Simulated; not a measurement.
A nudged elastic band was laid between two geometries of C2H5NSSi (10 atoms, charge 0, multiplicity 1).

All numbers below come from an electronic-structure code, RKS PBE-D4/def2-SVP.

```yaml
movable_images: 5
climbing_image: yes
spring: 5.0 eV/Å²
optimiser: quadratic models (default)
start_path: through a guess of the saddle point
force_threshold: 0.03 eV/Å
iteration_limit: 60
end_points: relaxed
```

Initial state:

```xyz
10
Properties=species:S:1:pos:R:3
N 0.114 0.147 2.008
Si 0.476 -0.512 0.452
C -0.791 -1.077 -0.710
C -0.191 0.067 -1.166
S -0.441 1.077 -2.564
H 0.865 0.465 2.623
H -0.765 0.634 2.191
H 1.855 -1.087 0.557
H -1.602 -1.727 -1.076
H 0.564 1.962 -2.311
```

Final state:

```xyz
10
Properties=species:S:1:pos:R:3
N 0.114 0.151 2.005
Si 0.475 -0.513 0.451
C -0.792 -1.077 -0.710
C -0.191 0.067 -1.167
S -0.441 1.077 -2.565
H -0.763 0.641 2.191
H 0.866 0.453 2.627
H 1.855 -1.087 0.563
H -1.605 -1.724 -1.078
H 0.565 1.962 -2.313
```

(1) What changes between the two ends?

(2) Give the energies along the band, and the barrier.

(3) What is the geometry of the highest image?

(4) What are the harmonic wavenumbers there?

## Answers

(1) No bond is made or broken. The height of N1 over the plane of its neighbours goes from 0.17 to -0.16 Å. The two ends are copies of one structure, up to a mirror image or an exchange of like atoms.

(2) The run converged. The highest image is number 4 of 0 to 6, 3.8 kcal/mol above the ends, which have the same energy within 2 meV. A vibrational analysis at the climbing image gives one clearly imaginary mode, 260i cm⁻¹: a first-order saddle point.

```csv
image,path coordinate (Å),energy (kcal/mol),height of N1 over the plane of its neighbours (Å)
0,0.00,0.0,0.17
1,0.55,0.3,-0.16
2,1.10,1.1,-0.26
3,1.65,2.9,-0.31
4,2.20,3.8,-0.32
5,3.03,1.8,-0.28
6,3.86,0.0,-0.16
```

(3) 
```xyz
10
Properties=species:S:1:pos:R:3:forces:R:3
N 0.307 0.256 2.013 0.00 0.00 0.00
Si 0.573 -0.504 0.457 0.00 0.00 0.00
C -0.732 -1.118 -0.664 0.00 0.00 0.00
C -0.210 0.051 -1.116 0.00 0.00 0.00
S -0.493 1.092 -2.481 0.00 0.00 0.00
H -0.416 -0.175 2.598 0.00 0.00 0.00
H 0.137 1.267 1.991 0.00 0.00 0.00
H 1.944 -1.100 0.407 0.00 0.00 0.00
H -1.507 -1.825 -0.999 0.00 0.00 0.00
H 0.480 2.004 -2.203 0.00 0.00 0.00
```

(4) 260i, 137, 227, 259, 292, 402, 441, 467, 579, 708, 766, 805, 830, 848, 896, 948, 1022, 1494, 1533, 2192, 2599, 3132, 3463, 3551 cm⁻¹.

Time of the run: 100 s on 2 threads of Arm Neoverse V1, with other jobs on the host, peak memory 0.14 GiB.
